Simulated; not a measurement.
A set of 12 reactions (redistribution), with CCSD(T)/CBS values in kJ/mol:

| reaction | ΔE |
| --- | --- |
| `[CH3][Al]([CH3])[BH][SiH3]` + `C[NH][AlH][Cl]` → `[CH3][Al]([CH3])[AlH][Cl]` + `CNB[SiH3]` | -85.9 |
| `[CH3][Al]([CH3])[BH][SiH3]` + `ClB1CC1` → `[SiH3]BB1CC1` + `[CH3][Al]([CH3])[Cl]` | -157.7 |
| `[BH2][InH][F]` + `FC[CH](F)[GeH3]` → `B[CH](F)[GeH3]` + `F[CH2][InH][F]` | -12.8 |
| `[F][Zn][CH2]BCl` + `O=C=N[SiH3]` → `O=C=NBCl` + `[F][Zn][CH2][SiH3]` | 14.0 |
| `[O]=[V]([OH])([F])[F]` + `O[SiH](Cl)CCl` → `[O]=[V]([OH])([F])[Cl]` + `O[SiH](Cl)CF` | 47.1 |
| `C=C[SiH](F)Br` + `C=[CH][InH][F]` → `C=C[SiH](Br)C=C` + `[F][InH][F]` | 67.0 |
| `[AlH2][SiH2][SiH3]` + `C#[C][SnH2][Cl]` → `[AlH2][SiH]([SiH3])Cl` + `C#[C][SnH3]` | 8.4 |
| `[SeH][SiH]1BC1` + `[OH][GeH3]` → `B1C[SiH2]1` + `[OH][GeH2][SeH]` | 4.5 |
| `[NH2][Al]1[O][GaH]1` + `F[SiH2][SiH]1C[SiH2]1` → `F[SiH2][Al]1[O][GaH]1` + `N[SiH]1C[SiH2]1` | 60.2 |
| `N[SiH2][SiH](O)F` + `C[SiH](N)Cl` → `N[SiH2][SiH](N)Cl` + `C[SiH](O)F` | -13.5 |
| `[AlH2][SiH2][SiH3]` + `CCO[Si](C)(F)F` → `C[Si](F)(F)[O][AlH2]` + `CC[SiH2][SiH3]` | -226.4 |
| `[AlH2][SiH2][SiH2][SiH3]` + `BS[SiH3]` → `BS[SiH2][SiH2][SiH3]` + `[AlH2][SiH3]` | 15.5 |

Calculated with an electronic-structure code (gas phase, PBE0-D4/def2-TZVP geometries, no zero-point term in ΔE). CCSD(T)/CBS is the MP2 limit (def2-TZVPP, def2-QZVPP) plus CCSD(T) − MP2 in def2-TZVPP, frozen cores. This one scheme is used for every species. Functionals use def2-TZVPP. B3LYP here is the variant with VWN-RPA as its local correlation; programs differ in this. Elements past krypton have def2 core potentials. For Br, Ga, Ge, In, Se, Sn, V outer-core shells are correlated without core-valence functions, which leaves a few kJ/mol of doubt a bond. Scalar relativity is left out up to krypton. One conformer a species, not always the lowest. Close contacts that the SMILES don't draw, and that count in the energies: H···Al 2.01 Å in `[AlH2][SiH2][SiH2][SiH3]`.

(1) Give the mean, mean absolute and largest difference (level minus CCSD(T)/CBS, kJ/mol) for: PBE-D4, r2SCAN-D4, ωB97X-V, B2PLYP, PBE, B3LYP, MP2/def2-TZVPP, SCS-MP2/def2-TZVPP, CCSD/def2-TZVPP, CCSD(T)/def2-TZVPP, HF/def2-QZVPP, MP2/def2-QZVPP, MP2/CBS(def2), CCSD/CBS(def2). (Estimate.)

The largest T1 diagnostic in the set is 0.032, for `[O]=[V]([OH])([F])[Cl]` (customary mark 0.02).

CCSD(T)/CBS is a level of theory with its own doubt, and the functionals carry their triple-zeta basis error, so these figures describe this set and don't rank the functionals.

## Answers

(1) The program gave:
```csv
level,mean,mean absolute,largest
PBE-D4,-1.9,8.6,27.7
r2SCAN-D4,-1.3,4.8,-14.5
ωB97X-V,0.1,3.2,9.9
B2PLYP,-2.3,2.7,-9.6
PBE,-1.8,8.3,28.6
B3LYP,-2.4,4.2,7.5
MP2/def2-TZVPP,-1.8,4.2,-14.7
SCS-MP2/def2-TZVPP,-1.0,3.7,-12.5
CCSD/def2-TZVPP,0.9,2.8,6.4
CCSD(T)/def2-TZVPP,0.4,2.0,4.8
HF/def2-QZVPP,0.2,8.9,22.8
MP2/def2-QZVPP,-2.0,4.5,-15.5
MP2/CBS(def2),-2.1,4.5,-16.1
CCSD/CBS(def2),0.5,2.1,5.0
```

Wall-clock times of runs on species here (4 to 15 atoms): PBE-D4/def2-TZVPP single point (46 runs), 0.4 to 11 s each on 2 to 4 threads, plus one NVIDIA H100 GPU for 2 of the runs; r2SCAN-D4/def2-TZVPP single point (46 runs), 0.75 to 13 s each on 2 to 4 threads, plus one NVIDIA H100 GPU for 2 of the runs; wB97X-V/def2-TZVPP single point (46 runs), 1 to 21 s each on 2 to 4 threads, plus one NVIDIA H100 GPU for 2 of the runs; MP2/def2-QZVPP single point (38 runs), 3.8 to 49 s each on 2 to 4 threads, plus one NVIDIA H100 GPU for 3 of the runs; PBE0-D4/def2-TZVP relaxation (46 runs), 2.2 s to 3.1 min each on 2 to 4 threads, plus one NVIDIA H100 GPU for 4 of the runs; CCSD(T)/def2-TZVPP single point (44 runs), 2.5 s to 9.9 min each on 2 to 4 threads, plus one NVIDIA H100 GPU for 8 of the runs. They ran on various AMD EPYC, Arm Neoverse and Intel Xeon processors (where recorded). Some hosts and some GPUs were shared with other jobs. The program was a development build.
